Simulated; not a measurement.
The iron ion Fe4+, configuration [Ar] 3d4 (the NIST ground configuration). All-electron calculation, non-relativistic Kohn-Sham, HCTH/407, spin-polarised, spherical densities, point nucleus; open shells are filled with parallel spins first. Program: a radial shooting solver on a logarithmic mesh with Libxc functionals.

Unscreened Slater integrals over Kohn-Sham orbitals (eV). They are taken over the spin-up orbitals.

F0(3d,3d): 27.765
F2(3d,3d): 13.309
F4(3d,3d): 8.3762
F0(3d,3p): 28.599
F2(3d,3p): 13.844
G1(3d,3p): 16.982
G3(3d,3p): 10.466
F0(3d,3s): 29.025
G2(3d,3s): 13.002
F0(3d,2p): 37.714
F2(3d,2p): 7.7160
G1(3d,2p): 5.8433
G3(3d,2p): 3.3211
F0(3p,3p): 29.709
F2(3p,3p): 14.972
F0(3p,3s): 30.144
G1(3p,3s): 20.037
F0(3p,2p): 40.191
F2(3p,2p): 8.1606
G0(3p,2p): 3.1838
G2(3p,2p): 3.3452
F0(3s,3s): 30.622
F0(3s,2p): 40.668
G1(3s,2p): 3.3969
F0(2p,2p): 104.96
F2(2p,2p): 49.491

Derived for the open shells (J is the average intra-shell exchange parameter used in DFT+U). 3d: Racah B = F2/49 - 5 F4/441 = 0.1766 eV, C = 35 F4/441 = 0.6648 eV, C/B = 3.76, F4/F2 = 0.629, J = (F2 + F4)/14 = 1.549 eV.

Cost: the calculation behind this needed 0.13 s on one thread (processor not recorded).
